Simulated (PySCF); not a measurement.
Si(Me)2 (C₂H₆Si), SMILES C[Si]C (connectivity only; charge and spin as stated), neutral, multiplicity 1. Atoms are numbered in the order given.

```xyz
9

Si     0.0000     0.0000     0.7558
C     -1.4332    -0.0119    -0.4981
H     -2.3951    -0.2944    -0.0652
H     -1.2398    -0.6190    -1.3894
H     -1.5299     1.0292    -0.8478
C      1.4332     0.0119    -0.4981
H      1.2398     0.6190    -1.3894
H      1.5299    -1.0292    -0.8478
H      2.3951     0.2944    -0.0652
```

Geometry optimised at TPSSh-D3(BJ)/def2-TZVP. The isomer is the one that the SMILES or the coordinates give; other isomers of the formula were not compared.

Method: PySCF with CAM-B3LYP/def2-TZVPD.

ESP charges are fitted to the potential on shells at 1.4 to 2.0 van der Waals radii. Atomic charges (e):

```
atom  meta-Löwdin    IAO  ESP fit
----  -----------  -----  -------
Si1          0.46   0.56      [?]
C2          -0.59  -0.73      [?]
H3           0.12   0.15      [?]
H4           0.12   0.14      [?]
H5           0.13   0.15      [?]
C6          -0.59  -0.73      [?]
H7           0.12   0.14      [?]
H8           0.13   0.15      [?]
H9           0.12   0.15      [?]
```

Q: Some entries are withheld; supply them. (An estimate is asked for; the answer gives what the named calculation found.)

A: 
- Si1, ESP fit: -0.29
- C2, ESP fit: 0.34
- H3, ESP fit: -0.08
- H4, ESP fit: -0.09
- H5, ESP fit: -0.03
- C6, ESP fit: 0.34
- H7, ESP fit: -0.09
- H8, ESP fit: -0.03
- H9, ESP fit: -0.08
